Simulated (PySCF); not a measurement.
## Shieldings and the share of exact exchange

Molecule: `[H]/N=C\[SiH2]/C=N/C`, C$_{3}$H$_{8}$N$_{2}$Si.

Geometry:
```csv
atom,x (Å),y (Å),z (Å)
C1,-2.742,0.221,0.134
N2,-1.430,-0.100,-0.352
C3,-0.547,0.811,-0.405
Si4,1.199,0.373,-0.978
C5,2.291,0.103,0.557
N6,3.338,0.753,0.876
H7,-3.485,-0.029,-0.640
H8,-2.973,-0.422,0.999
H9,-2.866,1.282,0.428
H10,-0.780,1.850,-0.072
H11,1.807,1.509,-1.741
H12,1.149,-0.862,-1.811
H13,1.977,-0.695,1.259
H14,3.550,1.470,0.170
```

GIAO shieldings (ppm, equivalent atoms averaged) in PySCF 2.14 on the PBE0-D3(BJ)/def2-SVP geometry, basis pcSseg-1, gas phase, non-relativistic:

```csv
functional,exact exchange (%),σ(C1),σ(Si4)
BLYP,0,114.9,372.3
BP86,0,119.3,381.3
PBE,0,120.0,382.0
B3LYP,20,120.3,383.9
PBE0,25,126.1,396.3
BHandHLYP,50,127.2,401.5
HF,100,138.0,434.0
```

Q: Fit each shielding as a line in the percentage of exact exchange.

A: σ(C1) = 118.2 + 0.20 x (rms 2.0 ppm); σ(Si4) = 377.8 + 0.55 x (rms 4.2 ppm). The functionals also differ in their semilocal parts, which the line can't hold; Hartree–Fock has no correlation at all.

Q: What does the line predict for mPW1PW91 (25 %), and what does the run give?

A: σ(C1): 123.2 predicted, 125.3 computed; σ(Si4): 391.6 predicted, 394.9 computed ppm.

Time and hardware: 8 timed runs behind this (inputs of 14 atoms) took 5.3 to 16 s of wall time each (median 11 s), on one thread of Arm Neoverse V2. Among them: HF/pcSseg-1 NMR shielding, 5.3 s; PBE0/pcSseg-1 NMR shielding, 11 s; BP86/pcSseg-1 NMR shielding, 15 s; BLYP/pcSseg-1 NMR shielding, 16 s. Each time covers all that its run computed. The hosts were shared, so the times are rough.
